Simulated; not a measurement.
Question: The mean radii <r> (bohr) of the occupied orbitals of an atom or ion are listed with their occupations. All-electron calculation, scalar-relativistic Kohn-Sham, PBE, spin-polarised, spherical densities, finite nucleus; Fermi nuclear charge, rms radius of each element as measured or else 0.836 A^(1/3) + 0.57 fm. Program: a radial shooting solver on a logarithmic mesh with Libxc functionals.

orbital  occ.      <r>
1s          2  0.01239
2s          2  0.05187
2p          6  0.04918
3s          2   0.1317
3p          6   0.1362
3d         10   0.1235

Name the element and its charge. Open shells, if any, are filled with parallel spins first.

Answer: Z = 98, californium, charge +70: Cf70+ in [Ar] 3d10. The 1s radius gives Z: for a bare nucleus <r> = (2 gamma + 1)/(2Z) with gamma = sqrt(1 - (Z/c)^2), 0.01223 bohr for Z = 98, and screening makes it slightly larger (0.01239 here). The occupations add up to 28, and the charge is Z minus that.

The run behind this took 0.14 s of wall time on one thread (processor not recorded).
